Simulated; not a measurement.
**Ligand exchange: Si(CH3)3F + Sn(CH3)(NH2) → Si(CH3)3(NH2) + Sn(CH3)F**

Species: Si(CH3)3F (trimethylsilyl fluoride), singlet; Sn(CH3)(NH2), singlet; Si(CH3)3(NH2), singlet; Sn(CH3)F, singlet. The partners trade F for NH2: Si–F and Sn–NH2 bonds give way to Si–NH2 and Sn–F.

Shapes, held fixed at every level: PBE0-D4/def2-TZVP. Flexible molecules stand in one conformer, not always the lowest. Programs: an electronic-structure code. The zero-point and thermal change to 298 K, harmonic and unscaled (PBE0-D4/def2-TZVP), is -1.0 kJ/mol.

```json
{"level": "HF/def2-TZVPP", "kind": "Hartree–Fock", "ΔH(298 K) (kJ/mol)": "+42.7", "less CCSD(T)/def2-TZVPP": "-4.8", "core time (sum over the molecules)": "–"}
{"level": "SPW92/def2-TZVPP", "kind": "LDA", "ΔH(298 K) (kJ/mol)": "+45.0", "less CCSD(T)/def2-TZVPP": "-2.5", "core time (sum over the molecules)": "18 s"}
{"level": "r2SCAN-D4/def2-TZVPP", "kind": "meta-GGA", "ΔH(298 K) (kJ/mol)": "+41.5", "less CCSD(T)/def2-TZVPP": "-6.0", "core time (sum over the molecules)": "56 s"}
{"level": "B3LYP-D4/def2-TZVPP", "kind": "global hybrid", "ΔH(298 K) (kJ/mol)": "+38.4", "less CCSD(T)/def2-TZVPP": "-9.1", "core time (sum over the molecules)": "60 s"}
{"level": "wB97M-V/def2-TZVPP", "kind": "range-separated hybrid", "ΔH(298 K) (kJ/mol)": "+38.8", "less CCSD(T)/def2-TZVPP": "-8.7", "core time (sum over the molecules)": "2.3 min"}
{"level": "B2PLYP/def2-TZVPP", "kind": "double hybrid", "ΔH(298 K) (kJ/mol)": "+43.3", "less CCSD(T)/def2-TZVPP": "-4.2", "core time (sum over the molecules)": "70 s"}
{"level": "MP2/def2-SVP", "kind": "perturbation theory", "ΔH(298 K) (kJ/mol)": "+45.2", "less CCSD(T)/def2-TZVPP": "-2.3", "core time (sum over the molecules)": "–"}
{"level": "CCSD(T)/def2-TZVPP", "kind": "coupled cluster or CI", "ΔH(298 K) (kJ/mol)": "+47.5", "less CCSD(T)/def2-TZVPP": "0.0", "core time (sum over the molecules)": "47 min"}
```

The highest level, CCSD(T)/def2-TZVPP, gives ΔH(298 K) = +47.5 kJ/mol; the levels span +38.4 to +47.5. The column of differences is taken from that level and isn't an error. No measured value is set beside it here. For atoms past krypton def2 sets carry core potentials with scalar relativity. Outer-core shells of Sn are correlated in most correlated rows, in sets that cover them unevenly. Core time is wall time times threads, on shared x86 and Arm servers, and rough.

Time and hardware: 32 timed runs behind this (inputs of 6 to 16 atoms) needed 0.75 s to 4.2 min of wall time each (median 4.9 s), on 2 to 8 threads of AMD EPYC 7B13 or Arm Neoverse V2 (where recorded). For example: r2SCAN-D4/def2-TZVPP single point (4 runs), 2.5 to 4.3 s each; B3LYP-D4/def2-TZVPP single point (4 runs), 1.9 to 6 s each; CCSD(T)/def2-SVP single point (4 runs), 1.8 to 6.5 s each; wB97M-V/def2-TZVPP single point (4 runs), 5.5 to 12 s each; PBE0-D4/def2-TZVP vibrational analysis (4 runs), 45 s to 3.1 min each; CCSD(T)/def2-TZVPP single point (4 runs), 22 s to 4.2 min each. The times give a sense of scale, and aren't a controlled comparison. Some hosts were shared, so the times are rough. The program was a development build.
